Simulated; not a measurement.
Reactions of Ge₃H₁₀Si, SMILES `[GeH3][SiH2][GeH2][GeH3]`.

Gas-phase electronic energies from the program, PBE0-D4/def2-TZVP geometries. CCSD(T)/CBS adds triple-zeta CCSD(T) − MP2 to the extrapolated MP2 energy (def2 sets, frozen cores). This one scheme is used for every species. Functionals use def2-TZVPP. For Ge outer-core shells are correlated without core-valence functions, which leaves a few kJ/mol of doubt a bond. Scalar relativity is left out up to krypton. Each species was taken in one conformer, which may not be the lowest.

```tsv
reaction	PBE-D4 (kcal/mol)	CCSD(T)/CBS(def2) (kcal/mol)
`[GeH3][SiH2][GeH2][GeH3]` + `O[Si](F)(Cl)Cl` → `F[Si](Cl)(Cl)[O][GeH3]` + `[GeH3][SiH2][GeH3]`	1.7	-1.2
`[GeH3][SiH2][GeH2][GeH3]` + `C=NCF` → `C=N[CH](F)[GeH3]` + `[GeH3][SiH2][GeH3]`	19.8	19.6
`[GeH3][SiH2][GeH2][GeH3]` + `[SiH3][SiH2][GeH3]` → `[SiH3][SiH2][GeH2][GeH2][SiH2][GeH3]` + GeH₄	-2.7	-2.8
`[GeH3][SiH2][GeH2][GeH3]` + `BOC` → `BO[SiH2][GeH3]` + `[CH3][GeH2][GeH3]`	-23.9	-29.7
`[GeH3][SiH2][GeH2][GeH3]` + `[F][GeH2][GeH3]` → `[GeH3][GeH2][GeH2][GeH3]` + `F[SiH2][GeH3]`	-17.4	-20.8
`[GeH3][SiH2][GeH2][GeH3]` + `CF` → `F[CH2][GeH2][GeH3]` + `[SiH3][GeH3]`	15.1	14.6
`[GeH3][SiH2][GeH2][GeH3]` + `FCCl` → `Cl[SiH2][GeH3]` + `F[CH2][GeH2][GeH3]`	-16.9	-20.5
`[GeH3][SiH2][GeH2][GeH3]` + `C[SiH](F)F` → `F[SiH](F)[CH2][GeH3]` + `[GeH3][SiH2][GeH3]`	13.4	11.6
`[GeH3][SiH2][GeH2][GeH3]` + `C#[C][GeH2][SiH3]` → `[SiH3][GeH2][GeH2][SiH2][GeH3]` + `C#[C][GeH3]`	-1.6	-1.9
`[GeH3][SiH2][GeH2][GeH3]` + `S=[CH][GeH3]` → `[GeH3][GeH2][SiH2][GeH2][GeH3]` + `C=S`	-13.2	-12.9
```

Largest T1 diagnostic: 0.016, for `C=S`.

Wall times of runs on species here (4 to 20 atoms): PBE-D4/def2-TZVPP single point (28 runs), 0.7 to 24 s each on 2 to 6 threads, plus one NVIDIA H100 GPU for 6 of the runs; PBE0-D4/def2-TZVP vibrational analysis (20 runs), 7.5 s to 5.2 min each on 2 to 4 threads, plus one NVIDIA H100 GPU for 3 of the runs. They ran on various AMD EPYC, Arm Neoverse and Intel Xeon processors (where recorded). Some hosts and some GPUs were shared, and the program was a development build.
